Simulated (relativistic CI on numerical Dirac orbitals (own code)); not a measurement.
Computed by Dirac-Coulomb-Breit CI, orbitals from a KLI potential per configuration, model QED (radiative potential, 1s self-energy scaled to tabulated hydrogen-like ionisation energies), unscaled Slater integrals (own radial code, finite nucleus).

Configuration list (outside the closed core [Ar] 3d10): 4s²4p⁶4d³, 4s²4p⁶4d²4f, 4s²4p⁵4d⁴, 4s²4p⁵4d³4f, 4s4p⁶4d⁴, 4s4p⁶4d³4f, 4s²4p⁶4d4f5s, 4s²4p⁶4d²5s, 4s²4p⁶4d²5p, 4s²4p⁵4d³5s, 4s²4p⁶4d²5f, 4p⁶4d⁴4f, 4s²4p⁶4d5s5p, 4s4p⁶4d²4f5s, 4s²4p⁶4d²6s, 4s²4p⁶4d²6p, 4s²4p⁶4d²6f, 4s²4p⁶4d²7p, 4s²4p⁶4d4f², 4s²4p⁶4f³, 4s²4p⁵4d4f³, 4s4p⁶4d4f³, 4s²4p⁶4f²5s, 4p⁶4d⁵, 4p⁵4d⁶, 4p⁵4d⁵4f, 4s²4p⁶4d5s², 4s²4p⁶4f5s², 4s²4p⁵4d4f5s², 4s4p⁶4d4f5s². Double excitations out of closed p, d and f shells are left out; levels of such configurations are missing from the list, as are those of other unlisted configurations, and high levels can miss mixing partners. These lack a partner that the ground configuration has and come out too high: 4s²4p⁶4d²5p, 4s²4p⁵4d³5s, 4s²4p⁶4d²5f, 4s²4p⁶4d²6s, 4s²4p⁶4d²6p.

At this charge energies of transitions that change n are usually good to better than 1 %, and those within a shell (Δn = 0) to a few per cent.

Outline of the computed level scheme of Rf LXVI. Lowest level of each configuration: 4s²4p⁶4d³ ²D3/2 at 0.000 eV; 4s²4p⁵4d⁴ ²P°3/2 at 283.137 eV; 4s²4p⁶4d²4f ⁴H°7/2 at 428.617 eV.

Some strong electric-dipole decays among the lowest 45 levels: 4s²4p⁶4d²4f ²D°3/2 → 4s²4p⁶4d³ ²D3/2 (7.2e+12 s⁻¹); 4s²4p⁶4d²4f ²P°1/2 → 4s²4p⁶4d³ ²D3/2 (3.4e+12 s⁻¹); 4s²4p⁵4d⁴ ⁴D°1/2 → 4s²4p⁶4d³ ²D3/2 (1.1e+12 s⁻¹); 4s²4p⁵4d⁴ ²D°3/2 → 4s²4p⁶4d³ ²D3/2 (7.0e+11 s⁻¹); 4s²4p⁵4d⁴ ²F°5/2 → 4s²4p⁶4d³ ²D3/2 (4.8e+11 s⁻¹); 4s²4p⁶4d²4f ⁴P°3/2 → 4s²4p⁶4d³ ²D3/2 (4.8e+11 s⁻¹); 4s²4p⁶4d²4f ⁴F°5/2 → 4s²4p⁶4d³ ²D3/2 (1.5e+11 s⁻¹); 4s²4p⁶4d²4f ⁴I°11/2 → 4s²4p⁶4d³ ²H9/2 (1.5e+11 s⁻¹).

LS names give the leading component of a level, which can be under half, so a name can repeat, a term be missing and a line seem to break the LS rules.

The calculation behind this needed 13 s (wall time) on one thread of Arm Neoverse V2. The host was shared, so the time is rough.
